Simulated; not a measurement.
Reaction (ligand exchange at a B–S bond): `B[S][Al]([F])[F]` + `SBS` → `BSBS` + `[F][Al]([F])[SH]`

Computed with an electronic-structure code on PBE0-D4/def2-TZVP structures; ΔE is electronic, products minus reactants. CBS: MP2 limit from def2 TZ/QZ plus the TZ coupled-cluster correction, frozen cores. DFT in def2-TZVPP. B3LYP here is the variant with VWN-RPA as its local correlation; programs differ in this. One conformer a species, not always the lowest. Close contacts that the SMILES don't draw, and that count in the energies: H···Al 1.92 Å in `B[S][Al]([F])[F]`.

```tsv
species	B3LYP-D4 energy (Eh)
`B[S][Al]([F])[F]`	-866.74576
`SBS`	-823.17430
`BSBS`	-848.64377
`[F][Al]([F])[SH]`	-841.27209
```

(1) Work out ΔE.

Largest T1 diagnostic among the species: 0.015.

Results:

(1) ΔE = (-848.64377) + (-841.27209) − (-866.74576) − (-823.17430) = 0.00420 Eh = +2.6 kcal/mol. CCSD(T)/CBS gives +4.4 kcal/mol.

In def2-TZVPP, CCSD(T) changes the Hartree–Fock value by +5.5 kcal/mol (the triples alone add +0.9 kcal/mol) and MP2 changes it by +5.5 kcal/mol. At CCSD(T), def2-SVP lies +3.0 kcal/mol from the extrapolated value and def2-TZVPP −0.2 kcal/mol.

Wall times of runs on species here (5 to 8 atoms): CCSD(T)/def2-SVP single point (4 runs), 0.7 to 4.1 s each; PBE0-D4/def2-TZVP vibrational analysis (4 runs), 26 s to 2.1 min each. They ran on 2 threads of Intel Xeon Platinum 8124M or Intel Xeon Platinum 8375C (where recorded). Some hosts were shared with other jobs. The program was a development build.
